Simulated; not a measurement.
Program: an electronic-structure code.

Input file:

```yaml
crystal:
  periodic: [false, false, false]
  atoms:
    - { symbol: C, position_ang: [-0.91969, 0.762285, -0.896172] }
    - { symbol: "N", position_ang: [-0.364398, -0.538451, -0.523947] }
    - { symbol: Sn, position_ang: [0.923537, -0.632009, 1.105218] }
    - { symbol: H, position_ang: [-1.696732, 0.637645, -1.684181] }
    - { symbol: H, position_ang: [-1.43165, 1.218418, -0.021156] }
    - { symbol: H, position_ang: [-0.188819, 1.52198, -1.275622] }
    - { symbol: H, position_ang: [0.056105, -0.999578, -1.341007] }
    - { symbol: H, position_ang: [1.455076, -2.275414, 1.180785] }
    - { symbol: H, position_ang: [-0.040135, -0.194492, 2.472366] }
    - { symbol: H, position_ang: [2.289905, 0.448415, 0.986616] }
basis:
  gaussian: { orbitals: def2-SVP }
hamiltonian:
  xc: revpbe
  dispersion: d4
neb:
  order_check: false
  images: 1
  f_tol: 0.05
  max_iterations: 8
  initial_path: idpp
  climbing: false
  final_atoms:
    - { symbol: C, position: [-0.96041502, 0.75843511, -0.85398519] }
    - { symbol: "N", position: [-0.49710256, -0.54736511, -0.38635965] }
    - { symbol: Sn, position: [1.01262002, -0.60350817, 1.04125703] }
    - { symbol: H, position: [-0.22133447, 1.36672179, -1.43595807] }
    - { symbol: H, position: [-1.8609726, 0.63936067, -1.49806421] }
    - { symbol: H, position: [-1.27529028, 1.37936145, 0.01243376] }
    - { symbol: H, position: [-0.26328331, -1.15437153, -1.18240835] }
    - { symbol: H, position: [1.37771104, -2.27868652, 1.26370514] }
    - { symbol: H, position: [0.32475362, 0.10797926, 2.45911338] }
    - { symbol: H, position: [2.44651258, 0.28087205, 0.58316618] }
```

Launched with:

```bash
$ dft run input.yaml --threads 1 --pin off --max-ram 2048MiB --backend cpu --events-out ev --progress --plain --runs-dir out
```

What happens when this is run?

The input was rejected before any iteration.

```
Error: 10 input errors — fix all and re-run
  1. invalid value for `neb.final_atoms`: atom 0 takes position alone, and under basis.gaussian position_ang alone
  2. invalid value for `neb.final_atoms`: atom 1 takes position alone, and under basis.gaussian position_ang alone
  3. invalid value for `neb.final_atoms`: atom 2 takes position alone, and under basis.gaussian position_ang alone
  4. invalid value for `neb.final_atoms`: atom 3 takes position alone, and under basis.gaussian position_ang alone
  5. invalid value for `neb.final_atoms`: atom 4 takes position alone, and under basis.gaussian position_ang alone
  6. invalid value for `neb.final_atoms`: atom 5 takes position alone, and under basis.gaussian position_ang alone
  7. invalid value for `neb.final_atoms`: atom 6 takes position alone, and under basis.gaussian position_ang alone
  8. invalid value for `neb.final_atoms`: atom 7 takes position alone, and under basis.gaussian position_ang alone
  9. invalid value for `neb.final_atoms`: atom 8 takes position alone, and under basis.gaussian position_ang alone
 10. invalid value for `neb.final_atoms`: atom 9 takes position alone, and under basis.gaussian position_ang alone
```

Time and hardware: the revPBE-D4/def2-SVP path search behind this (10 atoms in its input) lasted 0.02 s of wall time on one thread of Intel Xeon 6975P-C (Granite Rapids). The host was shared, and the program was a development build.
